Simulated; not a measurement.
A geometry relaxed with B3LYP-D3(BJ)/def2-TZVP, charge 0, multiplicity 1:

```xyz
5

O      1.1874     0.2575     0.0007
Al    -0.5055     0.1043     0.0047
H      1.7962    -0.4821    -0.0194
H     -1.1637    -1.3304    -0.0257
H     -1.3143     1.4506     0.0398
```

### Question
Write the SMILES and the bond lengths and angles.

### Answer
`[OH][AlH2]`
Bond lengths (Å): O1–Al2 1.700, O1–H3 0.958, Al2–H4 1.579, Al2–H5 1.571. Bond angles (°): Al2–O1–H3 124.3, O1–Al2–H4 119.8, O1–Al2–H5 115.8, H4–Al2–H5 124.4.
